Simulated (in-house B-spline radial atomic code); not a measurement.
# RPA and G0W0 on CAM-B3LYP: Po⁴⁺

Configuration [Xe] 4f14 5d10 6s2, mean-field start CAM-B3LYP. Computed with a B-spline radial code for spherical atoms: all electrons, scalar-relativistic (spin-free one-electron X2C), finite nucleus, each spin shell either full or empty, empty states to l = 9 with an (l + 1/2)⁻⁴ tail; G0W0 by contour deformation at full frequency.

Without the two-electron picture change, the correlation of inner shells comes somewhat too large for so heavy an element.

Command:
```bash
python run_gw.py task.json out
```
Settings (radii: box in bohr, nucleus in fm):
```
Z                        84
electrons                80
configuration            [Xe] 4f14 5d10 6s2
hamiltonian              x2c
method                   camb3lyp
lmax                     9
rms_radius               5.5628
spin_polarised           False
box_radius               11.96
intervals                67
ion_configuration        [Xe] 4f14 5d10 6s1
```

Run time, properties included: 26 s on 1 thread of Arm Neoverse N1, on a shared host.

Energies (hartree):

| term | value |
| --- | --- |
| mean-field total | -22195.95540 |
| Hartree-Fock functional on these orbitals | -22188.56079 |
| direct second order | -8.1105 |
| second-order exchange | 2.003 |
| SOSEX correction | 1.8937 |

(1) What is the RPA correlation energy, and what remains with SOSEX?

Quasi-particle levels (eV):

| level | occupied | mean field | Σx - vxc | Σc | QP weight | G0W0 |
| --- | --- | --- | --- | --- | --- | --- |
| 6s | yes | -56.48 | -0.59 | ? | ? | ? |
| 5d | yes | -77.41 | -5.51 | 0.02 | 0.952 | -82.90 |
| 6p | no | -37.28 | 3.35 | -1.41 | 0.972 | -35.34 |

G0W0 = mean field + (Σx - vxc) + Σc, with Σc (partial-wave tail included) taken at the quasi-particle energy. Only the outer levels were computed. Levels of low weight are left out.

(2) Where does G0W0 put 6s?

(3) What does it cost to remove one electron (to [Xe] 4f14 5d10 6s1) by differences of total energies, each species on its own start (correlation terms add to the Hartree-Fock functional)?

Answers

(1) RPA gives -7.1842 hartree (-2.44 eV per electron); RPA + SOSEX gives -5.2905, and the second-order doubles -6.1075 hartree (no singles). RPA lacks exchange-type terms and so overcorrelates at short range.

(2) At -59.45 eV, with Σc = -2.39 eV and a quasi-particle weight of 0.969. The tabulated removal energy is 57 ± 1.9 eV (NIST, tabulated theory); the calculation leaves out spin-orbit coupling, Breit and QED terms, and what these don't explain is the method's own error.

(3) CAM-B3LYP 59.17 eV, Hartree-Fock functional 56.64 eV, + RPA 59.18 eV, + RPA + SOSEX 58.64 eV, + second order 59.99 eV. Tabulated: 57 ± 1.9 eV (NIST, tabulated theory); the calculation leaves out spin-orbit coupling, Breit and QED terms, and what these don't explain is the method's own error.
